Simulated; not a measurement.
Reactions of `C[CH2][SbH][OH]`.

Isolated molecules relaxed with PBE0-D4/def2-TZVP; ΔE leaves out vibrations. CBS: MP2 limit from def2 TZ/QZ plus the TZ coupled-cluster correction, frozen cores. This one scheme is used for every species. Functionals use def2-TZVPP. B3LYP here is the variant with VWN-RPA as its local correlation; programs differ in this. Open shells (•) are unrestricted, without spin–orbit coupling. def2 core potentials past Kr. For Ga, Sb, W outer-core shells are correlated without core-valence functions, which leaves a few kJ/mol of doubt a bond. Scalar relativity is left out up to krypton. One conformer a species, not always the lowest.

| reaction | CCSD(T)/CBS(def2) (kJ/mol) |
| --- | --- |
| `C[CH2][SbH][OH]` + `[O]=[W]([OH])([OH])([Cl])[Cl]` → `C[O][W](=[O])([OH])([Cl])[Cl]` + `[CH3][SbH][OH]` | 27 |
| `C[CH2][SbH][OH]` + SiH₄ → `[OH][SbH][CH2][SiH3]` + CH₄ | ? |
| `C[CH2][SbH][OH]` → `[OH]`• + `C[CH2][SbH]`• | 357 |
| `C[CH2][SbH][OH]` → `[OH][SbH2]` + `C=C` | ? |
| `C[CH2][SbH][OH]` + `[OH][GaH2]` → `CC[O][GaH2]` + `[OH][SbH2]` | 80 |
| `C[CH2][SbH][OH]` + `NCN` → `CNCN` + `[CH3][SbH][OH]` | 21 |
| `C[CH2][SbH][OH]` + H₂ → `C[CH2][SbH2]` + H₂O | -15 |
| `C[CH2][SbH][OH]` + H₂ → `[OH][SbH2]` + `CC` | -30 |
| `C[CH2][SbH][OH]` + H₂S → `C[CH2][SbH][SH]` + H₂O | ? |
| `C[CH2][SbH][OH]` + `C=N` → `C=[N][SbH][OH]` + `CC` | -25 |

Task: Fill in the missing values. (Estimate.)

Result: Computed: `C[CH2][SbH][OH]` + SiH₄ → `[OH][SbH][CH2][SiH3]` + CH₄: -61.3 kJ/mol; `C[CH2][SbH][OH]` → `[OH][SbH2]` + `C=C`: +135.0 kJ/mol; `C[CH2][SbH][OH]` + H₂S → `C[CH2][SbH][SH]` + H₂O: -50.9 kJ/mol.

Largest T1 diagnostic: 0.021, for `C[O][W](=[O])([OH])([Cl])[Cl]`.

Wall times of runs on species here (2 to 12 atoms): PBE0-D4/def2-TZVPP single point (23 runs), 0.05 to 9.6 s each on 2 to 4 threads, plus one NVIDIA H100 GPU for one of the runs; PBE0-D4/def2-TZVP vibrational analysis (19 runs), 0.15 s to 3 min each on 2 to 4 threads. They ran on various AMD EPYC and Arm Neoverse processors (where recorded). Some hosts and some GPUs were shared, and the program was a development build.
